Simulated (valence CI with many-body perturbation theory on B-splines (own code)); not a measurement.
## Fm²⁸⁺: what the settings do

Calculated by relativistic CI+MBPT: four valence electrons over a frozen Dirac-Fock core [Xe] 4f14, a basis of 6 s, 6 p, 5 d, 5 f, 1 g functions for each j, with the one-electron correlation potential Σ1 (screened to all orders), the two-electron term Σ2, the three-electron term Σ3, Breit, model QED; selected single and double excitations, second order for the rest, scaled by the run's own slope (own B-spline code, finite nucleus).

The last digits are not significant, and no measured levels were compared; by estimate large intervals hold to a few tenths of a per cent, small ones and those within an open d or f shell to about a per cent. Only levels of the ground parity were solved; by the run's estimate the other parity begins above the list, which can be wrong where configurations are misplaced.

The reference run has the lowest level (5d3/2^4) J=0 and an ionisation energy of 838.384 eV. Its largest variational space holds 8371 state functions.

Levels are named by their leading jj configuration (3d3/2^4 stands for four electrons in 3d with j = 3/2), which in mixed levels can hold well under half, so a name can repeat and another be missing. Letters in brackets count levels of one name in rising energy.

Changed runs:
A. averaging of valence orbitals over low configurations on → off
B. size limit of the variational space 10000 → 6000
C. scale of Σ1 1 → 0
D. start configuration 5d4 → 6d4 (bad on purpose)

Excitation energies of the reference run in cm⁻¹, and shifts in cm⁻¹:

```csv
Level,Reference,A,B,C
(5d3/2^3 5d5/2) J=1,132242,+19,+0.4,-1534
(5d3/2^3 5d5/2) J=4,160031,+18,+22,-1547
(5d3/2^3 5d5/2) J=2,163738,+13,+15,-1599
(5d3/2^3 5d5/2) J=3,170619,+12,+18,-1583
(5d3/2^2 5d5/2^2) J=0 [a],284101,+27,0,-3051
(5d3/2^2 5d5/2^2) J=2 [a],284661,+26,+9.4,-3007
(5d3/2^2 5d5/2^2) J=4 [a],291796,+33,+18,-3078
(5d3/2^2 5d5/2^2) J=3 [a],293775,+32,+14,-3074
(5d3/2^2 5d5/2^2) J=5,304416,+35,-0.2,-3073
(5d3/2^2 5d5/2^2) J=1,311994,+22,+0.7,-3091
(5d3/2^2 5d5/2^2) J=6,312693,+38,+0.7,-3084
(5d3/2^2 5d5/2^2) J=3 [b],319421,+24,+20,-3058
Ionisation energy (eV),838.384,+0.006,-2.7e-05,-2.416
```

Run D: It gave no result: the start configuration must fill the lowest shells above the core. The program said: "6d is not the lowest shell of its kind above the core".

Cost: 4 of the runs behind this needed 58 to 60 s of wall time each, on one thread of Arm Neoverse V1. The hosts were shared, so the times are rough.
